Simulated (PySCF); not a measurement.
Non-relativistic Hamiltonian, averaged over atoms made equivalent by symmetry, fast rotation or ring inversion, isolated molecule, one computed conformer. Coordinates at the GFN2-xTB level; PBE0/pcSseg-1 with gauge-including orbitals; PySCF.

Referencing at the same level of theory: TMS for ¹H (σref 31.72), ¹³C (σref 186.93). Shifts are as computed. Against solution values, carbons near 30 ppm lie about +3 ppm off and those near 130 ppm about +5 ppm. Of 1211 compounds with measured shifts, 218 miss one by over three times the rms of a fit or turn the order of signals round; such compounds aren't used in these exercises.

Question: Order these molecules by the shift of their most shielded carbon-bound hydrogen, lowest δ first.
A. FC(F)(F)C([SiH3])[SiH3]
B. CC[Si](F)(OC)OC
C. C1=CP1n1cccc1
D. C#C[C@@]12C=C[C@H]3C=C[C@@H]1[C@H]32

Answer: B (0.59 ppm, hydrogen on an sp3 CH2 bonded to Si), A (1.30 ppm, hydrogen on an sp3 CH bonded to 2 Si), D (1.64 ppm, hydrogen on a terminal alkyne carbon), C (6.45 ppm, hydrogen on an aromatic CH).

Question: How many ¹³C and ¹H signals does each give (equivalence by symmetry and fast rotation, but not about amide C–N or C=N bonds)? `FC(F)(F)C([SiH3])[SiH3]`, `CC[Si](F)(OC)OC`, `C1=CP1n1cccc1`, `C#C[C@@]12C=C[C@H]3C=C[C@@H]1[C@H]32`

Answer: FC(F)(F)C([SiH3])[SiH3]: 2 C, 2 H; CC[Si](F)(OC)OC: 3 C, 3 H; C1=CP1n1cccc1: 3 C, 3 H; C#C[C@@]12C=C[C@H]3C=C[C@@H]1[C@H]32: 10 C, 8 H.

Timing: 4 timed runs behind this (PBE0/pcSseg-1 NMR shielding; inputs of 14 to 19 atoms) took 40 to 74 s of wall time each, on one thread of various Arm Neoverse and Intel Xeon processors (where recorded). Some hosts were shared with other jobs, which can slow a run.
